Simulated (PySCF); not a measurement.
- PBE0/pcSseg-1 with gauge-including orbitals
- coordinates at the GFN2-xTB level
- code: PySCF 2.14.0 with density-fitted response routines
- no relativistic terms, in vacuum, a single conformation, rapidly exchanging positions averaged

Scale: TMS for $^{1}$H (σref 31.72) and $^{13}$C (σref 186.93) (reference shieldings calculated alike). Shifts are as computed. Against solution values, carbons near 30 ppm lie about +3 ppm off and those near 130 ppm about +5 ppm. Of 1309 compounds with measured shifts, 239 miss one by over three times the rms of a fit or turn the order of signals round; such compounds aren't used in these exercises.

(1) Order these molecules by the shift of their most shielded carbon, lowest δ first.
A. C=C[C@@H](F)C1=CC[C@H]1F
B. N#Cc1cccn1[SiH3]
C. CC(=O)O[SiH2]C(C)=O
D. [SiH3]CCO[SiH3]
E. CC(=O)C(=O)CO[SiH3]

(2) Order these molecules by the shift of their most deshielded carbon-bound hydrogen, lowest δ first.
A. [SiH3]CCO[SiH3]
B. CC(=O)C(=O)CO[SiH3]
C. C=C[C@@H](F)C1=CC[C@H]1F
D. N#Cc1cccn1[SiH3]
E. CC(=O)O[SiH2]C(C)=O

(3) How many $^{13}$C and $^{1}$H signals does each give (equivalence by symmetry and fast rotation, but not about amide C–N or C=N bonds)? `[SiH3]CCO[SiH3]`, `CC(=O)C(=O)CO[SiH3]`, `CC(=O)O[SiH2]C(C)=O`, `C=C[C@@H](F)C1=CC[C@H]1F`, `N#Cc1cccn1[SiH3]`

Results:

(1) D (15.8 ppm, sp3 CH2 bonded to Si), C (23.8 ppm, methyl carbon α to a carbonyl), E (27.9 ppm, methyl carbon α to a carbonyl), A (40.0 ppm, allylic sp3 CH2), B (112.5 ppm, substituted aromatic carbon next to a ring nitrogen).

(2) E (2.75 ppm, hydrogen on a methyl carbon α to a carbonyl), A (3.95 ppm, hydrogen on an sp3 CH2 bonded to O), B (5.02 ppm, hydrogen on an sp3 CH2 bonded to O, α to a carbonyl), C (6.50 ppm, hydrogen on an alkene CH), D (7.37 ppm, hydrogen on an aromatic CH).

(3) [SiH3]CCO[SiH3]: 2 C, 4 H; CC(=O)C(=O)CO[SiH3]: 4 C, 3 H; CC(=O)O[SiH2]C(C)=O: 4 C, 3 H; C=C[C@@H](F)C1=CC[C@H]1F: 7 C, 8 H; N#Cc1cccn1[SiH3]: 5 C, 4 H.

Cost: 5 timed runs behind this (PBE0/pcSseg-1 NMR shielding; inputs of 14 to 17 atoms) took 29 to 60 s of wall time each (median 49 s), on one thread of Arm Neoverse N1. The hosts were shared with other jobs.
